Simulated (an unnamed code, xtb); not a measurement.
C6H4BrN: which of two isomers lies lower

Structure X is `N#CC1=C(Br)C=CC1`, a singlet and structure Y is `N#CC1=CCC(Br)=C1`, a singlet. Both are isolated molecules in the gas phase, relaxed with r2SCAN-D4/def2-SVP.

X (Å):

```xyz
12

C     1.3368   -1.7594    0.5736
C     0.5063   -0.8831   -0.1544
C     0.8655   -0.0327   -1.1693
C    -0.2946    0.6998   -1.6546
C    -1.3778    0.3048   -0.9407
C    -0.9766   -0.7244    0.0664
Br    2.5825    0.1897   -1.8645
N     1.9990   -2.4952    1.1941
H    -0.2585    1.4350   -2.4594
H    -2.4001    0.6673   -1.0623
H    -1.5146   -1.6807   -0.0773
H    -1.2023   -0.4052    1.1017
```

Y (Å):

```xyz
12

C     0.7790   -2.0897    0.9756
C     0.3031   -1.0866    0.0840
C     1.0649   -0.3561   -0.7829
C     0.1740    0.5823   -1.5295
C    -1.1835    0.2827   -0.9690
C    -1.1099   -0.6892   -0.0290
Br   -2.7238    1.1738   -1.5419
N     1.1524   -2.9134    1.7113
H     2.1442   -0.4348   -0.9174
H     0.2133    0.4177   -2.6232
H     0.4576    1.6411   -1.3771
H    -1.9289   -1.1154    0.5501
```

Energies in hartree; the thermal terms are from GFN2-xTB frequencies at re-optimised GFN2-xTB minima (ideal gas, soft modes damped towards free rotors, one conformer each, 298.15 K, 1 atm) and include the zero-point energy:

|  | X | Y |
| --- | --- | --- |
| E, CCSD(T)/def2-SVP | −2857.067737 | −2857.066528 |
| E, MP2/def2-SVP | −2856.988225 | −2856.985597 |
| E, MP2/def2-TZVPP | −2857.859598 | −2857.856198 |
| zero-point energy | 0.079484 | 0.079389 |
| H(298 K) − E | 0.087797 | 0.087733 |
| G(298 K) − E | 0.046283 | 0.046174 |

**Question.** Correct the CCSD(T) difference for the basis set by the MP2 change, then work out ΔE, ΔE₀, ΔH and ΔG for X → Y in kJ/mol (1 Eh = 2625.50 kJ/mol) and the equilibrium ratio [Y]/[X].

**Answer.** 1. Differences Y − X: CCSD(T) +0.001209, MP2 in the small set +0.002628, MP2 in the large set +0.003400 Eh.
2. ΔE = +0.001209 + (+0.003400 − (+0.002628)) = +0.001981 Eh = +5.20 kJ/mol.
3. ΔE₀ = ΔE + ΔZPE = +0.001981 + (−0.000095) Eh = +4.95 kJ/mol.
4. ΔH = ΔE + (−0.000064) Eh = +5.03 kJ/mol.
5. ΔG = ΔE + (−0.000109) Eh = +4.91 kJ/mol, so ΔS = (ΔH − ΔG)/T = +0.4 J/(mol K).
6. kT = 0.9442 mEh, so K = [Y]/[X] = exp(−ΔG/kT) = exp(−1.98) ≈ 0.14.

The sums favour X, but ΔE leans on the basis-set step (CCSD(T) alone has the other sign or is under 1 kcal/mol), so the order isn't settled. An error of 4 kJ/mol in ΔG would change K by a factor of 5. Mirror images and further conformers aren't counted.

As drawn, both hold the same kinds of bond in the same numbers.

Other levels gave ΔE = +4.2 (GFN2-xTB); +2.3 (HF/STO-3G, GFN2-xTB geometries); +9.7 (r2SCAN-D4/def2-SVP//GFN2-xTB); +9.8 (r2SCAN-D4/def2-SVP); −0.6 (HF/def2-SVP); +6.9 (MP2/def2-SVP); +3.2 (CCSD(T)/def2-SVP) kJ/mol. The correlated steps freeze 16 core orbitals; the filled d shell of Br is correlated, in a basis made for valence electrons. Programs: unnamed code, xtb 6.7.1.

Wall-clock times with 12 atoms in the input: unnamed code (10 runs), 0.26 to 55 s each. They ran on 4 threads of Arm Neoverse V1. The hosts were shared with other jobs. The unnamed code was a development build.
